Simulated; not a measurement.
Species: Lr I. Configuration: [Rn] 5f14 7s2 7p1 (the NIST ground configuration).

Method: Dirac Kohn-Sham, BLYP, spin-unpolarised, spherical densities, point nucleus; open shells are shared between the two j in proportion to 2j + 1; speed of light set to 1370.36 atomic units (10 times the physical value, a model run); computed with a radial shooting solver on a logarithmic mesh with Libxc functionals.

Energy parts (eV):
| part | energy |
|---|---|
| total | -914139.20 |
| kinetic | 915644.26 |
| electron-nucleus | -2170822.75 |
| Hartree | 355361.13 |
| exchange-correlation | -14321.84 |

Orbitals (lengths in bohr, moments of r in powers of bohr; <r^-3> diverges for s and p1/2; r(max) is where P^2 peaks):
| orbital | occ. | eigenvalue (eV) | <r^2> | r(max) | <r^-3> | <r^4> | small-component weight |
|---|---|---|---|---|---|---|---|
| 1s1/2 | 2 | -127205.9 | 0.0002865 | 0.009717 | - | 2.067e-07 | 1.40e-03 |
| 2s1/2 | 2 | -22586.60 | 0.004359 | 0.05245 | - | 0.00003169 | 3.18e-04 |
| 2p1/2 | 2 | -21936.84 | 0.003188 | 0.04050 | - | 0.00001949 | 3.19e-04 |
| 2p3/2 | 4 | -21892.70 | 0.003200 | 0.04059 | 40160 | 0.00001962 | 3.19e-04 |
| 3s1/2 | 2 | -5900.906 | 0.02583 | 0.1408 | - | 0.0009847 | 1.13e-04 |
| 3p1/2 | 2 | -5574.901 | 0.02343 | 0.1316 | - | 0.0008438 | 1.12e-04 |
| 3p3/2 | 4 | -5564.679 | 0.02348 | 0.1318 | 9326 | 0.0008476 | 1.12e-04 |
| 3d3/2 | 4 | -4956.006 | 0.01757 | 0.1022 | 1719 | 0.0005278 | 1.12e-04 |
| 3d5/2 | 6 | -4953.106 | 0.01758 | 0.1022 | 1713 | 0.0005286 | 1.12e-04 |
| 4s1/2 | 2 | -1573.260 | 0.1116 | 0.3027 | - | 0.01753 | 4.24e-05 |
| 4p1/2 | 2 | -1416.625 | 0.1107 | 0.2985 | - | 0.01758 | 4.14e-05 |
| 4p3/2 | 4 | -1413.838 | 0.1109 | 0.2988 | 2546 | 0.01765 | 4.13e-05 |
| 4d3/2 | 4 | -1120.453 | 0.1070 | 0.2849 | 437.9 | 0.01727 | 3.94e-05 |
| 4d5/2 | 6 | -1119.720 | 0.1071 | 0.2850 | 436.4 | 0.01729 | 3.94e-05 |
| 4f5/2 | 6 | -708.4888 | 0.09435 | 0.2365 | 119.5 | 0.01510 | 3.62e-05 |
| 4f7/2 | 8 | -708.2559 | 0.09439 | 0.2365 | 119.4 | 0.01511 | 3.62e-05 |
| 5s1/2 | 2 | -347.3525 | 0.4457 | 0.6044 | - | 0.2767 | 1.46e-05 |
| 5p1/2 | 2 | -282.2993 | 0.4770 | 0.6173 | - | 0.3227 | 1.37e-05 |
| 5p3/2 | 4 | -281.5723 | 0.4781 | 0.6179 | 664.8 | 0.3241 | 1.36e-05 |
| 5d3/2 | 4 | -165.4966 | 0.5666 | 0.6482 | 98.40 | 0.4792 | 1.15e-05 |
| 5d5/2 | 6 | -165.3327 | 0.5670 | 0.6484 | 98.04 | 0.4799 | 1.15e-05 |
| 5f5/2 | 6 | -25.7705 | 1.017 | 0.7356 | 16.30 | 2.012 | 6.99e-06 |
| 5f7/2 | 8 | -25.7396 | 1.018 | 0.7358 | 16.29 | 2.015 | 6.99e-06 |
| 6s1/2 | 2 | -48.0180 | 2.304 | 1.296 | - | 7.705 | 3.10e-06 |
| 6p1/2 | 2 | -30.0368 | 2.931 | 1.415 | - | 13.01 | 2.41e-06 |
| 6p3/2 | 4 | -29.9328 | 2.939 | 1.417 | 95.12 | 13.08 | 2.41e-06 |
| 6d3/2 | 0 | -5.4582 | 7.351 | 1.906 | 6.122 | 102.0 | 9.76e-07 |
| 6d5/2 | 0 | -5.4481 | 7.362 | 1.908 | 6.094 | 102.3 | 9.75e-07 |
| 7s1/2 | 2 | -4.8723 | 17.77 | 3.428 | - | 485.5 | 3.81e-07 |
| 7p1/2 | 0.333333 | -2.0853 | 30.41 | 4.295 | - | 1515 | 2.17e-07 |
| 7p3/2 | 0.666667 | -2.0776 | 30.51 | 4.301 | 7.032 | 1524 | 2.17e-07 |

The highest occupied level is 7p3/2 at -2.078 eV. The configuration is held as typed, so some empty levels lie below it. The density falls to 0.001 e/bohr^3 at r = 5.63 bohr.

The run behind this took 0.32 s on one thread (processor not recorded).
